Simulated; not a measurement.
`[Cl][Ga]1[O][SiH2]1`. The species carries charge 0 and has multiplicity 1.

```xyz
6

Cl   -0.1530   -1.5943    2.9237
Ga   -0.4482   -0.4301    1.1719
O     1.0125   -0.4851   -0.1091
Si   -0.0150    0.5097   -0.8745
H     0.3166    1.9518   -1.0098
H    -0.7130    0.0480   -2.1022
```

**Question.** What are the harmonic wavenumbers in cm⁻¹ at PBE0-D4/def2-TZVP (finite differences of forces, unscaled)? (Estimate.)

**Answer.** The calculation gave: 95, 103, 307, 376, 410, 476, 649, 779, 924, 999, 2213, 2226.

**Question.** Is this a minimum?

**Answer.** Yes, all 12 modes are real.

**Question.** Give the ideal-gas thermochemistry at 298.15 K and 1 bar (rigid rotor, harmonic oscillator; point group Cs, symmetry number 1).

**Answer.** Zero-point energy 57.2 kJ/mol; H(298) − E = 75.1 kJ/mol; entropy 333.1 J/(mol·K), of which translation 171.5, rotation 112.0, vibration 49.6; G(298) − E = -24.2 kJ/mol. Modes under 100 cm⁻¹ are hindered rotations or soft bends, so the harmonic entropy is rough.

**Question.** And at 400, 500, 600, 800 and 1000 K?

**Answer.** 
```
T (K)  H − E (kJ/mol)  S (J/mol/K)  G − E (kJ/mol)
  400            84.3        359.5           -59.5
  500            94.2        381.4           -96.6
  600           104.6        400.4          -135.7
  800           126.8        432.3          -219.1
 1000           150.2        458.4          -308.2
```

Wall times of runs on this molecule (6 atoms): PBE0-D4/def2-TZVP relaxation, 29 s; PBE0-D4/def2-TZVP vibrational analysis, 2 min. They ran on 2 threads of Arm Neoverse V1. The hosts were shared with other jobs. The program was a development build.
